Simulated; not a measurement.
`CS[SiH2][SeH]` + NH₃ → `N[SiH2][SeH]` + CH₃SH  (ligand exchange at the Si–S bond)

Computed with an electronic-structure code on PBE0-D4/def2-TZVP structures; ΔE is electronic, products minus reactants. CCSD(T)/CBS adds triple-zeta CCSD(T) − MP2 to the extrapolated MP2 energy (def2 sets, frozen cores). This one scheme is used for every species. DFT in def2-TZVPP. B3LYP here is the variant with VWN-RPA as its local correlation; programs differ in this. For Se outer-core shells are correlated without core-valence functions, which leaves a few kJ/mol of doubt a bond. Scalar relativity is left out up to krypton. Each species was taken in one conformer, which may not be the lowest.

`CS[SiH2][SeH]`:

Cartesian coordinates in Å:
```
C -0.035 -1.352 -1.088
S 0.533 0.316 -1.521
Si 0.475 1.235 0.386
Se -1.629 1.197 1.289
H -0.169 -1.892 -2.025
H 0.705 -1.871 -0.479
H -0.989 -1.305 -0.562
H 1.356 0.559 1.372
H 0.919 2.627 0.142
H -1.166 0.487 2.487
```

NH₃:

Z-matrix (Å, degrees):
```
N
H 1 1.013
H 1 1.013 2 107.1
H 1 1.013 2 107.1 3 -114.5
```

`N[SiH2][SeH]`:

Z-matrix (Å, degrees):
```
Si
Se 1 2.293
N 1 1.711 2 117.9
H 1 1.482 2 101.7 3 -119.9
H 1 1.482 2 109.2 3 121.1
H 2 1.469 1 93.5 3 -67.4
H 3 1.008 1 119.2 2 85.2
H 3 1.008 1 120.2 2 -57.6
```

CH₃SH:

Z-matrix (Å, degrees):
```
C
S 1 1.806
H 1 1.089 2 111.5
H 1 1.089 2 111.5 3 -123.8
H 1 1.090 2 106.2 3 118.1
H 2 1.342 1 97.1 3 61.9
```

```tsv
level	ΔE (kcal/mol)
r2SCAN	2.1
B3LYP	-0.3
```

(1) What does CCSD(T)/CBS give? (Estimate.)

Largest T1 diagnostic among the species: 0.010.

Results:

(1) Computed: +2.4 kcal/mol. The listed levels differ from it by -0.3, -2.7 kcal/mol.

In def2-TZVPP, CCSD(T) changes the Hartree–Fock value by +4.1 kcal/mol (the triples alone add +0.9 kcal/mol) and MP2 changes it by +5.1 kcal/mol. The D4 term adds +2.2 kcal/mol with B3LYP and +1.2 kcal/mol with PBE0; it sums over pairs of atoms, weighted by their polarisabilities, and B3LYP, whose exchange is more repulsive, gets the larger term.

CCSD(T)/CBS has its own doubt, a few kJ/mol and more with outer-core shells, so smaller differences from it don't rank the levels.

Wall times of runs on species here (4 to 10 atoms): PBE0-D4/def2-TZVPP single point (4 runs), 0.35 to 4.2 s each; PBE0-D4/def2-TZVP vibrational analysis (3 runs), 7.5 s to 2 min each; CCSD(T)/def2-TZVPP single point (4 runs), 1.4 s to 3.1 min each; PBE0-D4/def2-TZVP relaxation (4 runs), 2.4 to 92 s each. They ran on 2 to 4 threads of various AMD EPYC, Arm Neoverse and Intel Xeon processors. The hosts were shared, so the times are rough. The program was a development build.
